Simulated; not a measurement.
Harmonic frequencies (cm⁻¹) at PBE0-D4/def2-TZVP from the program: 84, 84, 101, 133, 133, 234, 311, 311, 387, 387, 391, 482, 644, 713, 713, 737, 738, 738, 740, 740, 740, 2172, 2174, 2174, 3465, 3465, 3465.

Which molecule is it?
A. `C[Si](F)(F)[SiH3]`
B. `O[SiH](F)[SiH3]`
C. `CO[SiH](N)F`
D. `C#C[Si](Cl)(C#C)C#C`

D.

Wall times of runs on species here: PBE0-D4/def2-TZVP vibrational analysis (4 runs), 87 s to 5.2 min each. They ran on 2 to 4 threads of Arm Neoverse V1 or Arm Neoverse V2 (where recorded). Some shared hosts; development build.
